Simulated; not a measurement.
Program: an electronic-structure code.

Input file:

```yaml
crystal:
  periodic: [false, false, false]
  atoms:
    - { symbol: Mg, position_ang: [-1.195019, 2.835517, 0.315406] }
    - { symbol: B, position_ang: [0.368642, 1.044729, 0.844752] }
    - { symbol: O, position_ang: [0.278286, -0.134086, 0.083419] }
    - { symbol: Si, position_ang: [1.447013, -1.431891, -0.276003] }
    - { symbol: H, position_ang: [-2.556288, 3.835438, 0.067659] }
    - { symbol: H, position_ang: [1.164657, 1.070063, 1.735308] }
    - { symbol: H, position_ang: [2.699534, -1.07756, 0.460906] }
    - { symbol: H, position_ang: [0.939219, -2.872505, -0.224138] }
    - { symbol: H, position_ang: [1.759823, -1.280399, -1.666583] }
basis:
  gaussian: { orbitals: "6-31G" }
hamiltonian:
  xc: pbe
  dispersion: d4
md:
  timestep: 0.25
  n_steps: 25
  ensemble: nvt_langevin
  temperature: 700.0
  initial_velocities: maxwell_boltzmann
  seed: 252688
  temperature_schedule: [{ n_steps: 500, end_temperature: 100.0 }]
```

Command:

```bash
$ dft run input.yaml --threads 1 --pin off --max-ram 2048MiB --backend cpu --events-out ev --progress --plain --runs-dir out
```

Question: What does the program answer?

Answer: The program refused the input.

```
Error: invalid value for `md.temperature_schedule`: takes 500 steps (the sum of its n_steps), more than the run's md.n_steps: 25 — raise that, or shorten the schedule
```

Timing: the PBE-D4/6-31G dynamics run behind this (9 atoms in its input) lasted 0.03 s of wall time on one thread of Arm Neoverse V1. The host was shared, so the time is rough. The program was a development build.
